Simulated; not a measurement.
Reactions of F2GaHS, SMILES `[F][Ga]([F])[SH]`.

Gas-phase electronic energies from the program, PBE0-D4/def2-TZVP geometries. CCSD(T)/CBS adds triple-zeta CCSD(T) − MP2 to the extrapolated MP2 energy (def2 sets, frozen cores). This one scheme is used for every species. DFT in def2-TZVPP. No spin–orbit coupling; open shells (•) take unrestricted orbitals. For Br, Ga outer-core shells are correlated without core-valence functions, which leaves a few kJ/mol of doubt a bond. Scalar relativity is left out up to krypton. Each species was taken in one conformer, which may not be the lowest.

```tsv
reaction	PBE0-D4 (kJ/mol)
`[F][Ga]([F])[SH]` + H₂S → `[F][Ga]([SH])[SH]` + H–F	-19
`[F][Ga]([F])[SH]` + H₂O → `[OH][Ga]([F])[SH]` + H–F	21
`[F][Ga]([F])[SH]` + HCl → `[F][Ga]([SH])[Cl]` + H–F	-40
`[F][Ga]([F])[SH]` + H–F → `[F][Ga]([F])[F]` + H₂S	32
`[F][Ga]([F])[SH]` + CH₃OH → `C[O][Ga]([F])[F]` + H₂S	52
`[F][Ga]([F])[SH]` + CH₃OH → `C[O][Ga]([F])[SH]` + H–F	26
`[F][Ga]([F])[SH]` → `[F][Ga][F]`• + `[SH]`•	350
`[F][Ga]([F])[SH]` + H₂ → `[F][GaH][SH]` + H–F	46
`[F][Ga]([F])[SH]` + HBr → `[F][Ga]([F])[Br]` + H₂S	-25
`[F][Ga]([F])[SH]` + NH₃ → `[NH2][Ga]([F])[SH]` + H–F	37
```

Give the CCSD(T)/CBS values in the same order. (Estimate.)

Computed: -18, 18, -39, 30, 44, 19, 369, 49, -26, 30 kJ/mol.

Largest T1 diagnostic: 0.017, for `[F][Ga][F]`•.

Wall-clock times of runs on species here (2 to 9 atoms): PBE0-D4/def2-TZVPP single point (20 runs), 0.05 to 7 s each on 2 to 4 threads; PBE0-D4/def2-TZVP vibrational analysis (18 runs), 0.15 s to 5.2 min each on 2 to 4 threads, plus one NVIDIA H100 GPU for one of the runs. They ran on AMD EPYC 7R13 or Arm Neoverse V2 (where recorded). Some hosts and some GPUs were shared, and the program was a development build.
